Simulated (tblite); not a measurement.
Compound: C₅H₉N₂S (charge +1).
Numbering: `[CH3:1][CH2:2][c:3]1[cH:4][s:5][n:6][n+:7]1[CH3:8]` (hydrogens: H9, H10, H11 on C1; H12, H13 on C2; H14 on C4; H15, H16, H17 on C8)

Structure optimised with GFN2-xTB, isolated species.

Entries marked ? are missing. Bonds in one row agree within 0.01 Å.

```json
{"coordinate": "C1–C2", "value": "1.534 Å"}
{"coordinate": "C2–C3", "value": "?"}
{"coordinate": "C3–C4", "value": "1.374 Å"}
{"coordinate": "C4–S5", "value": "?"}
{"coordinate": "S5–N6", "value": "1.594 Å"}
{"coordinate": "N6–N7", "value": "1.294 Å"}
{"coordinate": "N7–C8", "value": "1.437 Å"}
{"coordinate": "C3–N7", "value": "?"}
{"coordinate": "C1–H9, C1–H10, C1–H11", "value": "1.086 Å"}
{"coordinate": "C2–H12, C2–H13", "value": "1.090 Å"}
{"coordinate": "C4–H14", "value": "1.071 Å"}
{"coordinate": "C8–H15, C8–H16, C8–H17", "value": "1.090 Å"}
{"coordinate": "C1–C2–C3", "value": "110.7°"}
{"coordinate": "C2–C3–C4", "value": "127.4°"}
{"coordinate": "C2–C3–N7", "value": "123.1°"}
{"coordinate": "C4–C3–N7", "value": "109.4°"}
{"coordinate": "C3–C4–S5", "value": "109.4°"}
{"coordinate": "C4–S5–N6", "value": "?"}
{"coordinate": "S5–N6–N7", "value": "?"}
{"coordinate": "N6–N7–C8", "value": "?"}
{"coordinate": "C3–N7–N6", "value": "115.9°"}
{"coordinate": "C3–N7–C8", "value": "125.9°"}
```

Problem. Fill in the missing values.

Solution. 
- C2–C3 = 1.486 Å, drawn single (benzylic-type carbon to substituted aromatic carbon); equal to the sum of covalent radii, 1.49 Å.
- C4–S5 = 1.705 Å, aromatic (aromatic CH next to a ring sulfur to ring sulfur); 0.08 Å below the sum of covalent radii, 1.78 Å.
- C3–N7 = 1.358 Å, aromatic (substituted aromatic carbon to three-coordinate ring nitrogen); 0.08 Å below the sum of covalent radii, 1.44 Å.
- C4–S5–N6 = 92.4°, at the ring sulfur, inside a 5-membered ring; the outer atoms are 2.382 Å apart.
- S5–N6–N7 = 112.9°, at the ring nitrogen, inside a 5-membered ring; the outer atoms are 2.413 Å apart.
- N6–N7–C8 = 118.2°, at the three-coordinate ring nitrogen; the outer atoms are 2.345 Å apart.

Radii are Cordero's, carbon taken as 0.76, 0.73 or 0.69 Å for four, three, and two or fewer neighbours.

Its GFN2-xTB frequencies are all real (lowest 71 cm⁻¹). Torsions: C1–C2–C3–C4 89°.

Time: 0.24 s. Hardware: an INTEL XEON PLATINUM 8581C at 2.10 GHz with one thread, no GPU, on a shared host. That covers the optimisation of the geometry.

One conformer stands for the species.

All values are computed, not measured.

Hardware used for the timed run behind this: one thread of Intel Xeon Platinum 8581C. The machine was shared with other jobs.
